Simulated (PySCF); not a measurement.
Field gradients from PBE0/pcSseg-1 densities (PySCF, non-relativistic) at GFN2-xTB geometries, isolated species, one conformer each; χzz is the principal value of largest magnitude, with Q(14N) = 0.02044 b, Q(17O) = −0.0256 b, Q(35Cl) = −0.0817 b. Where η is near 1, a small change in the tensor can flip the sign of χzz. GFN2-xTB bond lengths can be off by several hundredths of an ångström, more for odd bonds, and the gradients follow them. The basis is small and wasn't made for field gradients, so the couplings can be 20 % off.

Problem. These 14N couplings (χzz in MHz, η) are listed in rising order: (-6.380, 0.22); (-6.128, 0.18); (-5.535, 0.06); (-4.916, 0.76); (-3.730, 0.92); (2.636, 0.75). Assign them to: the nitrogen bonded to 2 C and N of `Cn1cc(S(=O)(=O)O)c[n+]1C`; the cyano nitrogen of `N#C[Si@@H]1[C@H](C=O)C[Si@@H]1C[SiH3]`; N2 (C=N nitrogen) in `[CH2:1]=[N:2][SiH2:3][n:4]1[cH:5][cH:6][cH:7][cH:8]1`; N6 (pyrrole-type nitrogen) in `[CH2:1]=[CH:2][c:3]1[cH:4][n:5][n:6]([SiH3:7])[cH:8]1`; N4 (secondary amine nitrogen) in `[CH:1]#[C:2][CH2:3][NH:4][CH2:5][SiH2:6][C:7]#[N:8]`; N4 (pyridine-type nitrogen) in `[CH3:1][c:2]1[cH:3][n:4][n:5][cH:6][c:7]1[SiH3:8]`.

Solution. -6.380 MHz, η 0.22: N4 (pyridine-type nitrogen) in `[CH3:1][c:2]1[cH:3][n:4][n:5][cH:6][c:7]1[SiH3:8]`; -6.128 MHz, η 0.18: N4 (secondary amine nitrogen) in `[CH:1]#[C:2][CH2:3][NH:4][CH2:5][SiH2:6][C:7]#[N:8]`; -5.535 MHz, η 0.06: the cyano nitrogen of `N#C[Si@@H]1[C@H](C=O)C[Si@@H]1C[SiH3]`; -4.916 MHz, η 0.76: N2 (C=N nitrogen) in `[CH2:1]=[N:2][SiH2:3][n:4]1[cH:5][cH:6][cH:7][cH:8]1`; -3.730 MHz, η 0.92: the nitrogen bonded to 2 C and N of `Cn1cc(S(=O)(=O)O)c[n+]1C`; 2.636 MHz, η 0.75: N6 (pyrrole-type nitrogen) in `[CH2:1]=[CH:2][c:3]1[cH:4][n:5][n:6]([SiH3:7])[cH:8]1`.

Problem. Rank these 17O sites by the size of the quadrupole coupling, smallest first.
A. O8 (hydroxyl oxygen) in `[CH3:1][n:2]1[cH:3][c:4]([S:5](=[O:6])(=[O:7])[OH:8])[cH:9][n+:10]1[CH3:11]`
B. The carbonyl oxygen of `N#C[Si@H]1C[Si@@H](C(=O)C[SiH3])C1`
C. The aldehyde oxygen of `N#C[Si@@H]1[C@H](C=O)C[Si@@H]1C[SiH3]`
D. The carbonyl oxygen of `O=C(Cl)C=C([SiH3])[SiH3]`
E. The siloxane oxygen of `N#CCC[Si@H](C#C[SiH3])O[SiH3]`

Solution. E (6.807 MHz), D (8.869 MHz), A (10.58 MHz), C (11.65 MHz), B (12.23 MHz).

Problem. Rank these 35Cl sites by the size of the quadrupole coupling, smallest first.
A. The vinyl chlorine of `O=C=C(Cl)[SiH2]C[SiH3]`
B. The alkyl chlorine of `O=C1C[C@H](Cl)[SiH2][SiH2]1`
C. The chlorine bonded to C of `O=C(Cl)C=C([SiH3])[SiH3]`

Solution. C (63.48 MHz), B (77.16 MHz), A (87.97 MHz).

All sites together:

```tsv
nucleus	site	Vzz (au)	η	χzz (MHz)
14N	the nitrogen bonded to 2 C and N of Cn1cc(S(=O)(=O)O)c[n+]1C	-0.777	0.92	-3.730
14N	the cyano nitrogen of N#C[Si@@H]1[C@H](C=O)C[Si@@H]1C[SiH3]	-1.153	0.06	-5.535
14N	N2 (C=N nitrogen) in [CH2:1]=[N:2][SiH2:3][n:4]1[cH:5][cH:6][cH:7][cH:8]1	-1.024	0.76	-4.916
14N	N6 (pyrrole-type nitrogen) in [CH2:1]=[CH:2][c:3]1[cH:4][n:5][n:6]([SiH3:7])[cH:8]1	0.549	0.75	2.636
14N	N4 (secondary amine nitrogen) in [CH:1]#[C:2][CH2:3][NH:4][CH2:5][SiH2:6][C:7]#[N:8]	-1.276	0.18	-6.128
14N	N4 (pyridine-type nitrogen) in [CH3:1][c:2]1[cH:3][n:4][n:5][cH:6][c:7]1[SiH3:8]	-1.329	0.22	-6.380
17O	the aldehyde oxygen of N#C[Si@@H]1[C@H](C=O)C[Si@@H]1C[SiH3]	-1.938	0.43	11.65
17O	O8 (hydroxyl oxygen) in [CH3:1][n:2]1[cH:3][c:4]([S:5](=[O:6])(=[O:7])[OH:8])[cH:9][n+:10]1[CH3:11]	1.759	0.96	-10.58
17O	the carbonyl oxygen of N#C[Si@H]1C[Si@@H](C(=O)C[SiH3])C1	-2.033	0.57	12.23
17O	the siloxane oxygen of N#CCC[Si@H](C#C[SiH3])O[SiH3]	1.132	0.04	-6.807
17O	the carbonyl oxygen of O=C(Cl)C=C([SiH3])[SiH3]	-1.474	0.29	8.869
35Cl	the chlorine bonded to C of O=C(Cl)C=C([SiH3])[SiH3]	3.307	0.32	-63.48
35Cl	the alkyl chlorine of O=C1C[C@H](Cl)[SiH2][SiH2]1	4.020	0.02	-77.16
35Cl	the vinyl chlorine of O=C=C(Cl)[SiH2]C[SiH3]	4.583	0.03	-87.97
```

Cost: 11 timed runs behind this (PBE0/pcSseg-1 NMR shielding; inputs of 14 to 21 atoms) took 19 s to 2.2 min of wall time each (median 53 s), on one thread of various Arm Neoverse and Intel Xeon processors (where recorded). Some hosts were shared with other jobs, which can slow a run.
